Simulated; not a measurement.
```yaml
crystal:
  periodic: [false, false, false]
  atoms:
    - {symbol: Zr, position_ang: [-0.326754, 0.432205, 0.373632]}
    - {symbol: O, position_ang: [-0.803173, 0.461483, -1.550105]}
    - {symbol: O, position_ang: [-1.222339, -0.822379, 1.241781]}
    - {symbol: O, position_ang: [1.618223, 0.314583, 0.736834]}
    - {symbol: H, position_ang: [-1.405134, -0.085430, -2.074909]}
    - {symbol: H, position_ang: [2.139176, -0.300452, 1.272757]}
basis:
  gaussian: {orbitals: def2-mTZVPP}
hamiltonian: {xc: {name: r2SCANh}}
charge: 1
```

```sh
$ dft run in.yaml --threads 4 --pin off --events-out ev --progress --plain --max-ram 3916MiB
```

It prints (some lines left out):

```
Error: YAML parse error: error: line 13 column 1: unknown field `charge`, expected one of crystal, accuracy, basis, kpoints, hamiltonian, magnetization, projection, total_charge, correlation, batch, efield, external_charges, scf, relax, neb, saddle, md, ramp, phonons, dielectric, real_time, elastic, magnetic_configurations, gw, evaluate, workflow, output, checkpoint, execution
11 |   gaussian: {orbitals: def2-mTZVPP}
12 | hamiltonian: {xc: {name: r2SCANh}}
13 | charge: 1
```

(1) Something in this input is off. What?

## Answers

(1) The input holds a key that doesn't belong there (the charge goes under total_charge). The input was rejected before any iteration.

The run behind this (6 atoms in its input) lasted 0.05 s of wall time on 4 threads of Arm Neoverse V1. The host was shared, so the time is rough. The program was a development build.
